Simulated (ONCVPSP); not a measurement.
## Tl (Z = 81): ONCV pseudisation with LDA (Perdew-Wang 92), scalar-relativistic reference atom.

thallium, optimised norm-conserving Vanderbilt (ONCV), made with ONCVPSP 4.0.1 (LDA (Perdew-Wang 92), scalar-relativistic). Core [Xe] 4f14 5d10, reference 6s2 6p1. Waves: 6s: rc 1.70 bohr, ncon 4, nbas 7, qcut 3.5 1/bohr, 2 projectors, debl 2.6 Ha; 6p: rc 3.15 bohr, ncon 5, nbas 8, qcut 2.2 1/bohr, 2 projectors, debl 3.7 Ha. Local part: polynomial inside 1.35 bohr (lpopt 5, dvloc0 1 Ha). Core correction: Teter function fitted to the true core (icmod 2), fcfact 0.6.

(1) Does the generator finish with these settings?

Results:

(1) No. ONCVPSP 4.0.1 stopped with "optimize: ERROR ps0norm > uunorm, code will stop": the continuity conditions at rc already need more norm inside rc than the all-electron wave has, so norm conservation cannot be met. It happened in the s channel.

Run time: the ONCVPSP run behind this lasted 0.3 s of wall time on one thread (processor not recorded).
